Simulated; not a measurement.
Reactions of CH$_{9}$GeNSi, SMILES `N[SiH2][CH2][GeH3]`.

Gas-phase electronic energies from the program, PBE0-D4/def2-TZVP geometries. CCSD(T)/CBS adds triple-zeta CCSD(T) − MP2 to the extrapolated MP2 energy (def2 sets, frozen cores). This one scheme is used for every species, atoms too. Functionals use def2-TZVPP. Open shells (•) are unrestricted, without spin–orbit coupling. Spin–orbit coupling would lower the free atoms: a little for C, Si; clearly for Ge. Bonds to Ge are less sure, by a few kJ/mol each and by 10 to 20 or more in all where they break to atoms, as the def2 sets lack core-valence functions. Scalar relativity is left out up to krypton. Each species was taken in one conformer, which may not be the lowest.

| reaction | CCSD(T)/CBS(def2) (kJ/mol) |
| --- | --- |
| `N[SiH2][CH2][GeH3]` + `CNBF` → `C[N]([GeH3])BF` + `C[SiH2]N` | -8 |
| `N[SiH2][CH2][GeH3]` + H₂O → `O[SiH2][CH2][GeH3]` + NH₃ | -42 |
| `N[SiH2][CH2][GeH3]` + CH₃SH → `S[CH2][GeH3]` + `C[SiH2]N` | 9 |
| `N[SiH2][CH2][GeH3]` + `COBF` → `N[SiH2]OBF` + `C[CH2][GeH3]` | ? |
| `N[SiH2][CH2][GeH3]` → `[SiH3]N[CH2][GeH3]` | 101 |
| `N[SiH2][CH2][GeH3]` → C• + Ge• + 9 H• + N• + Si• | ? |
| `N[SiH2][CH2][GeH3]` + `O=COCO` → `O[SiH2][CH2][GeH3]` + `NCOC=O` | ? |
| `N[SiH2][CH2][GeH3]` + `N[SiH](O)O` → `N[SiH2]O[SiH](N)O` + `[CH3][GeH3]` | -124 |
| `N[SiH2][CH2][GeH3]` + `N[SiH](N)Cl` → `N[SiH](Cl)[GeH3]` + `NC[SiH2]N` | 146 |
| `N[SiH2][CH2][GeH3]` + `C[SiH](N)Cl` → `C[SiH](N)[SiH2]N` + `Cl[CH2][GeH3]` | 215 |

Fill in the missing values. (Estimate.)

Computed: `N[SiH2][CH2][GeH3]` + `COBF` → `N[SiH2]OBF` + `C[CH2][GeH3]`: -147.9 kJ/mol; `N[SiH2][CH2][GeH3]` → C• + Ge• + 9 H• + N• + Si•: +4215.3 kJ/mol; `N[SiH2][CH2][GeH3]` + `O=COCO` → `O[SiH2][CH2][GeH3]` + `NCOC=O`: -48.8 kJ/mol.

Largest T1 diagnostic: 0.015, for `O=COCO`.

Wall-clock times of runs on species here (3 to 15 atoms): PBE0-D4/def2-TZVPP single point (24 runs), 0.2 to 6.5 s each on 2 to 4 threads, plus one NVIDIA H100 GPU for 2 of the runs; PBE0-D4/def2-TZVP vibrational analysis (18 runs), 0.8 s to 4.9 min each on 2 to 4 threads, plus one NVIDIA H100 GPU for one of the runs. They ran on various AMD EPYC, Arm Neoverse and Intel Xeon processors (where recorded). Some hosts and some GPUs were shared, and the program was a development build.
